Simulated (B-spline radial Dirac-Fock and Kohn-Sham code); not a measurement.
## Ionisation of each subshell: Am⁺

System: the Am⁺ ion in the configuration [Rn] 5f8 (an excited configuration); nuclear rms radius 5.9048 fm (A = 243).

Calculated with a radial finite-basis atomic code, using relaxed Dirac-Fock hole states (ΔSCF) with Breit and QED corrections and a finite nucleus. The model has no electron correlation. Energies are counted from the vacuum level.

All terms are in eV, carry their sign (relaxation lowers the binding energy) and add up to the binding energy; ⟨r⟩ is the mean radius of the orbital in the initial state.

```
subshell  −ε (Koopmans)  relaxation    Breit      QED  binding energy  ⟨r⟩ (bohr)
      1s       125908.9     -110.61  -537.07  -287.49        124973.8       0.013
      2s        24000.8      -67.68   -67.78   -48.59         23816.7       0.054
   2p1/2        23144.6      -73.69  -112.23    -4.58         22954.1       0.043
   2p3/2        18645.3      -67.01   -58.38    -6.53         18513.4       0.054
      3s         6208.5      -40.16   -13.61   -11.43          6143.3       0.140
   3p1/2         5818.8      -41.84   -22.92    -1.44          5752.6       0.131
   3p3/2         4763.1      -38.12   -11.12    -1.79          4712.1       0.150
   3d3/2         4153.6      -41.95    -9.98     0.76          4102.4       0.130
   3d5/2         3944.9      -40.75    -6.61     0.24          3897.7       0.135
      4s         1658.0      -20.67    -3.21    -3.08          1631.1       0.304
   4p1/2         1479.3      -20.87    -5.49    -0.33          1452.6       0.302
   4p3/2         1196.2      -18.88    -2.29    -0.43               ?       0.337
   4d3/2          912.1      -19.23    -1.74     0.21           891.3       0.333
   4d5/2          860.2      -18.65    -0.91     0.09           840.7       0.344
   4f5/2          485.6      -19.63    -0.10     0.20           466.0       0.331
   4f7/2          471.8      -19.30     0.26     0.15           452.9       0.336
      5s          387.7      -10.01    -0.75    -0.78           376.1       0.631
   5p1/2          314.4       -9.63    -1.24    -0.07           303.4       0.655
   5p3/2          245.3       -8.41    -0.44    -0.09           236.3       0.731
   5d3/2          135.0       -7.34    -0.24     0.05           127.5       0.814
   5d5/2          124.3       -6.91    -0.08     0.02           117.4       0.842
      5f           9.50       -3.19     0.06     0.02            6.38       1.459
      6s          62.71       -2.57    -0.16    -0.16           59.82       1.429
   6p1/2          39.69       -2.10    -0.21    -0.01           37.37       1.591
   6p3/2          28.38       -1.40    -0.07    -0.01           26.90       1.859
```

Q: Which binding energy belongs in the row of 4p3/2?

A: 1174.6 eV, the sum of the terms in that row (to rounding).

For the deepest level, K (1s), the Breit terms make up -0.430 % of the binding energy, QED -0.230 % and orbital relaxation -0.089 %.

Spin-orbit splittings: 2p 4440.8 eV, 3p 1040.5 eV, 3d 204.7 eV, 4p 278.0 eV, 4d 50.60 eV, 4f 13.09 eV, 5p 67.09 eV, 5d 10.08 eV.
